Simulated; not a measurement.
Kinetic energies: the exact non-interacting value of the Kohn-Sham orbitals and orbital-free approximations, as 100 (|E| - |E exact|)/|E exact|, negative where the magnitude is too small. Species: Ra [Rn] 7s2; Zn [Ar] 3d10 4s2. Method: non-relativistic Kohn-Sham, r2SCAN, spin-polarised, spherical densities, point nucleus; meta-GGA in the generalised Kohn-Sham scheme; computed with a radial shooting solver on a logarithmic mesh with Libxc functionals. Every spin shell is full or empty, so the densities are truly spherical. Functionals are evaluated on that one density, not self-consistently.

functional	Ra	Zn
exact (hartree)	23093.9	1778.17
Thomas-Fermi	-4.46	-6.33
von Weizsacker	-65.71	-50.62
TF + vW	+29.84	+43.05
TF + vW/9	-0.65	-0.85
TF + vW/5	+2.40	+3.54
APBEK	+0.07	+0.01
revAPBEK	+0.20	+0.25
Perdew 92	-0.64	-0.83
Pearson	-0.79	-1.27
LKT	+15.38	+23.38
DePristo-Kress	-0.18	-0.17
Ernzerhof	-0.45	-0.46

Cost: of two timed runs behind this, the shorter needed 0.13 s of wall time and the longer 0.21 s, on one thread (processor not recorded).
